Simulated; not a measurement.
Reactions of H4SiTe, SMILES `[SiH3][TeH]`.

Computed with an electronic-structure code on PBE0-D4/def2-TZVP structures; ΔE is electronic, products minus reactants. CCSD(T)/CBS is the MP2 limit (def2-TZVPP, def2-QZVPP) plus CCSD(T) − MP2 in def2-TZVPP, frozen cores. This one scheme is used for every species, atoms too. DFT in def2-TZVPP. Open shells (•) are unrestricted, without spin–orbit coupling. Elements past krypton have def2 core potentials. Bonds to Ge, Te are less sure, by a few kJ/mol each and by 10 to 20 or more in all where they break to atoms, as the def2 sets lack core-valence functions. Scalar relativity is left out up to krypton. One conformer a species, not always the lowest.

| reaction | B2PLYP (eV) | CCSD/CBS(def2) (eV) | MP2/CBS(def2) (eV) | ωB97X-V (eV) | CCSD(T)/CBS(def2) (eV) |
| --- | --- | --- | --- | --- | --- |
| `[SiH3][TeH]` + `C=CCC` → `C=C([SiH3])CC` + H₂Te | 0.66 | 0.67 | 0.70 | 0.62 | 0.65 |
| `[SiH3][TeH]` + `[CH3][GeH3]` → `[GeH3][CH2][TeH]` + SiH₄ | 1.00 | 0.98 | 0.98 | 1.01 | 0.96 |
| `[SiH3][TeH]` + `OC(O)=S` → `OC(=S)O[SiH3]` + H₂Te | -0.39 | -0.37 | -0.34 | -0.39 | -0.37 |
| `[SiH3][TeH]` + `[OH]`• → `[SiH3][Te]`• + H₂O | -2.20 | -2.18 | -2.43 | -2.14 | -2.20 |
| `[SiH3][TeH]` + `C=NCS` → `C=NCS[SiH3]` + H₂Te | 0.01 | 0.03 | 0.03 | -0.02 | 0.02 |
| `[SiH3][TeH]` + `C#C` → `C#C[TeH]` + SiH₄ | 0.80 | 0.88 | 0.87 | 0.83 | 0.86 |
| `[SiH3][TeH]` + `[CH3][AlH][CH3]` → `[CH3][Al]([CH3])[TeH]` + SiH₄ | -0.79 | -0.80 | -0.83 | -0.76 | -0.81 |
| `[SiH3][TeH]` + `F[C](F)F`• → `[SiH3][Te]`• + `FC(F)F` | -1.67 | -1.71 | -1.70 | -1.67 | -1.68 |
| `[SiH3][TeH]` + H• → `[SiH3][Te]`• + H₂ | -1.57 | -1.54 | -1.35 | -1.50 | -1.49 |
| `[SiH3][TeH]` + `O[Si](O)(F)Cl` → `O[Si](F)(Cl)O[SiH3]` + H₂Te | -0.50 | -0.48 | -0.40 | -0.48 | -0.45 |

Largest T1 diagnostic: 0.016, for `OC(O)=S`.

Wall times of runs on species here (2 to 15 atoms): PBE0-D4/def2-TZVPP single point (23 runs), 0.05 to 11 s each on 2 to 4 threads, plus one NVIDIA H100 GPU for one of the runs; PBE0-D4/def2-TZVP vibrational analysis (19 runs), 0.15 s to 3.5 min each on 2 to 4 threads. They ran on various AMD EPYC, Arm Neoverse and Intel Xeon processors (where recorded). Some hosts and some GPUs were shared with other jobs. The program was a development build.
